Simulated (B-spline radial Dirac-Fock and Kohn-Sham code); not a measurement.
**Db²⁹⁺: eigenvalues, ΔSCF and the reference**

System: the Db²⁹⁺ ion, [Xe] 4f14 5d8 (predicted ground configuration).

The density-functional columns are spherical, spin-unpolarised Dirac-Kohn-Sham results without Breit or QED terms: −ε is minus the orbital energy of the initial state and ΔSCF the difference of two total energies. The reference in the last column comes from Dirac-Fock energy differences between relaxed states, corrected for Breit and QED terms. All numbers are from a radial atomic solver, in eV; a selection of levels is shown. The Kohn-Sham columns are given as differences from the reference. For the 1s level of heavy atoms much of the gap between ΔSCF and the reference is the Breit and QED part, -1186.2 eV here; for other levels the error of the functional can be larger.

```
level  LDA −ε − DF  LDA ΔSCF − DF  Dirac-Fock
    K       +213.4        +1204.4    161568.5
   L1       -193.6          +13.4     32729.8
   L2        -86.2         +187.7     31710.8
   L3       -174.2          +20.1     24235.7
   M1       -146.9          -74.7      9297.9
   M2       -113.7          -35.5      8829.7
   M3       -121.2          -56.1      7033.6
   N1        -93.6          -56.1      3175.1
   N2        -80.0          -42.0      2954.4
   N3        -78.4          -44.4      2446.8
   N6        -38.0           -2.1      1566.1
   N7        -38.8           -3.3      1541.5
   O1        -36.7          -14.6      1340.2
   O2        -27.9           -6.1      1239.9
   O3        -29.2           -9.6      1087.5
 O4,5        -17.0           +1.7       920.6
```

Values without a named source are computed, but for edge energies of neutral atoms, which are taken from tables.
